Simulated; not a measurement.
HCl3OTi (SMILES [OH][Ti]([Cl])([Cl])[Cl]), singlet, geometry from GFN2-xTB (such geometries of metal compounds can be far from the true shape); BLYP/3-21G run with an electronic-structure code.

Starting point, a job that works:

Input for the program:
Input:
```yaml
crystal:
  periodic: [false, false, false]
  atoms:
    - {symbol: Ti, position_ang: [-0.31898315, 0.16422268, 0.01665685]}
    - {symbol: Cl, position_ang: [1.28654172, 1.40077087, -0.62802818]}
    - {symbol: Cl, position_ang: [0.36942043, -0.63338132, 1.86390039]}
    - {symbol: Cl, position_ang: [-0.24047436, -1.49612771, -1.30978699]}
    - {symbol: O, position_ang: [-1.79928869, 0.92633109, 0.09395633]}
    - {symbol: H, position_ang: [-2.65135360, 1.36500122, 0.13844996]}
basis:
  gaussian:
    orbitals: 3-21G.json
hamiltonian:
  xc: blyp
```
The basis file holds 3-21G in the JSON format of the Basis Set Exchange.

It converges to -2295.01234 Eh.

Edit:
Input:
```diff
 hamiltonian:
-  xc: blyp
+  xc: blp
```

What happens when this is run?

The functional is misspelt as blp. The program stops before any SCF cycle: `Error: YAML parse error: error: line 14 column 7: hamiltonian.xc: unknown variant 'blp', expected one of 'lda', 'lda-pw', 'pw92', 'pbe', 'pbesol', 'rpbe', 'revpbe', 'blyp', 'pbe0', 'revpbe0', 'b3lyp', 'b3lyp5', 'hse06', 'wpbeh', 'hiss', 'lc_wpbe', 'cam_b3lyp',`.

Edit:
Input:
```diff
   gaussian:
-    orbitals: 3-21G.json
+  orbitals: 3-21G.json
 hamiltonian:
```

What happens when this is run?

The block under gaussian lost its indent. The program stops before any SCF cycle: `Error: YAML parse error: error: line 11 column 11: 'gaussian:' is empty; name the basis at 'orbitals', or remove the key`.

Edit:
```diff
   atoms:
-    - {symbol: Ti, position_ang: [-0.31898315, 0.16422268, 0.01665685]}
+    - {symbol: Ti, position: [-0.31898315, 0.16422268, 0.01665685]}
```

Predict the outcome of the edited job.

position was typed without its unit. The program stops before any SCF cycle: `Error: invalid value for 'crystal.atoms': an atom of a molecule in open space has symbol and position_ang alone`.

Edit:
```diff
   xc: blyp
+total_charge: 1
```

Predict the outcome of the edited job.

The charge was typed as 1. The run ends without an error, but with the wrong result: -2294.62464 Eh against -2295.01234 Eh for the correct input (243.3 kcal/mol). Signs: <S^2> 0.75 in place of 0.00.
